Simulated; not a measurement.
Species: Ts. Configuration: [Rn] 5f14 6d10 7s2 7p5 (a chosen configuration; the ground configuration is not known). Method: scalar-relativistic Kohn-Sham, PBE, spin-polarised, spherical densities, point nucleus; open shells are filled with parallel spins first (spin-orbit coupling, left out, can overturn this in heavy ions); computed with a radial shooting solver on a logarithmic mesh with Libxc functionals.

Normalised radial functions P(r) = r R(r), r in bohr:

| r | 6d up |
|---|---|
| 0.0018 | 0.0002 |
| 0.002885 | 0.0007 |
| 0.004662 | 0.0022 |
| 0.007475 | 0.0071 |
| 0.01208 | 0.0223 |
| 0.01937 | 0.0622 |
| 0.0313 | 0.1489 |
| 0.05018 | 0.2583 |
| 0.08109 | 0.2221 |
| 0.13 | -0.1463 |
| 0.2101 | -0.3415 |
| 0.3368 | 0.3000 |
| 0.5443 | 0.3571 |
| 0.8727 | -0.7168 |
| 1.41 | -0.9274 |
| 2.261 | -0.3572 |
| 3.654 | -0.0479 |
| 5.858 | -0.0017 |
| 9.467 | 0.0000 |

6d up: eigenvalue -31.103 eV, 3 radial nodes at r = 0.112, 0.281, 0.645 bohr, <r> = 1.35 bohr, 90 % of the charge inside 1.97 bohr.

The run behind this needed 0.41 s of wall time on one thread (processor not recorded).
